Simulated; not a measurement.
`CC1CC1` + `N/C=C/[SiH3]` → `C/C(N)=C\[SiH3]` + `C1CC1` at 500 K and 1 bar (formal exchange of groups at a C–C bond).

Computed with an electronic-structure code on PBE0-D4/def2-TZVP structures; ΔE is electronic, products minus reactants. CBS: MP2 limit from def2 TZ/QZ plus the TZ coupled-cluster correction, frozen cores. Double bonds are as drawn, so ΔE can hold a change between cis and trans. Each species was taken in one conformer, which may not be the lowest.

```csv
species,CCSD(T)/CBS energy (Eh),H − E (kJ/mol),S (J/(mol·K))
`CC1CC1`,-156.99741,323.3,334.4
`N/C=C/[SiH3]`,-424.07389,264.8,376.0
`C/C(N)=C\[SiH3]`,-463.33913,347.5,440.8
`C1CC1`,-117.73368,240.3,274.1
```

H − E and S are ideal-gas, rigid-rotor, harmonic terms from PBE0-D4/def2-TZVP, for one conformer and one mirror image of each species. 1 Eh = 2625.50 kJ/mol, R = 8.31446 J/(mol·K).

**Question.** By hand: ΔE, ΔH, ΔS and ΔG.

**Answer.** ΔE = (-463.33913) + (-117.73368) − (-156.99741) − (-424.07389) = -0.00151 Eh = -4.0 kJ/mol. Δ(H − E) = 347.5 + 240.3 − 323.3 − 264.8 = -0.3, so ΔH = -4.3 kJ/mol. ΔS = 440.8 + 274.1 − 334.4 − 376.0 = 4.5 J/(mol·K). ΔG = -4.3 − 500 × (4.5)/1000 = -6.5 kJ/mol.

**Question.** By hand: the equilibrium constant, and the temperature at which ΔG would vanish if ΔH and ΔS stayed fixed.

**Answer.** log₁₀ K = −ΔG/(RT ln 10) = 0.7. ΔH and −TΔS have one sign here, so there is no such temperature.

TΔS isn't small against ΔH here. A doubt of 5 kJ/mol in ΔE shifts log₁₀ K by 0.5 here. Other conformers and mirror images would add mixing entropy, several J/(mol·K) or more a flexible species. Modes under 60 cm⁻¹, often nearly free rotors, make the harmonic entropy too high. These are equilibria of isolated gas molecules and say nothing of rates. Largest T1 diagnostic: 0.012 (customary marks: 0.02 for closed shells, 0.045 for open ones).

ΔS is within the doubt of such terms, so its sign, and with it that verdict, could turn.

Wall-clock times of runs on species here (9 to 14 atoms): PBE0-D4/def2-TZVP relaxation (4 runs), 9.5 to 36 s each; PBE0-D4/def2-TZVP vibrational analysis (4 runs), 75 s to 4.8 min each. They ran on 2 to 4 threads of Arm Neoverse V1 or Arm Neoverse V2 (where recorded). Some hosts were shared with other jobs. The program was a development build.
